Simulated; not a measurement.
The gradient vanishes at this geometry of [Zn(OH)2]+.

```xyz
5

Zn     0.0099    -0.2049    -0.0279
O      1.3479    -0.1191    -1.1839
H      1.7436     0.7315    -1.4480
O     -1.3153    -0.5577     1.0917
H     -1.7861     0.1502     1.5682
```
Charge +1, spin multiplicity 2.

Task: Is this stationary point a minimum or a saddle point for r2SCAN/def2-TZVP, unrestricted? Give the evidence from the Hessian.

Result: Minimum. Harmonic wavenumbers (cm⁻¹): 146, 151, 456, 560, 666, 687, 731, 3693, 3708. No other multiplicity that converged ends lower. At this point <S²> = 0.76.
